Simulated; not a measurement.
Consider the formal loss of a carbene: `C[S][Ga]([CH3])[F]` → `[CH2]` (triplet) + `[CH3][Ga]([F])[SH]`.

Program: an electronic-structure code. Geometries: PBE0-D4/def2-TZVP. ΔE: electronic, gas phase. CBS: MP2 limit from def2 TZ/QZ plus the TZ coupled-cluster correction, frozen cores. This one scheme is used for every species. DFT in def2-TZVPP. Triplets are unrestricted, without spin–orbit coupling. For Ga outer-core shells are correlated without core-valence functions, which leaves a few kJ/mol of doubt a bond. Scalar relativity is left out up to krypton. One conformer a species, not always the lowest.

| species | r2SCAN energy (Eh) |
| --- | --- |
| `C[S][Ga]([CH3])[F]` | -2502.76330 |
| `[CH2]` (triplet) | -39.14627 |
| `[CH3][Ga]([F])[SH]` | -2463.46815 |

**Question.** Work out ΔE.

**Answer.** ΔE = (-39.14627) + (-2463.46815) − (-2502.76330) = 0.14888 Eh = +390.9 kJ/mol. CCSD(T)/CBS gives +415.4 kJ/mol.

Largest T1 diagnostic among the species: 0.013.

Leaving LDA and LC-ωPBE aside and taking each functional with its dispersion term where it has one, the values, not all of them listed here, spread over 37.4 kJ/mol, from r2SCAN0-D4 to ωB97X-V. LDA lies +67.6 kJ/mol from PBE without D4. In def2-TZVPP, CCSD(T) changes the Hartree–Fock value by +137.4 kJ/mol (the triples alone add +12.3 kJ/mol) and MP2 changes it by +151.7 kJ/mol.

Wall-clock times of runs on species here (3 to 11 atoms): LC-wPBE/def2-TZVPP single point (3 runs), 0.55 to 2.2 s each; CCSD(T)/def2-TZVPP single point (3 runs), 1 to 82 s each. They ran on 2 to 4 threads of various AMD EPYC and Arm Neoverse processors (where recorded). Some hosts were shared, and the program was a development build.
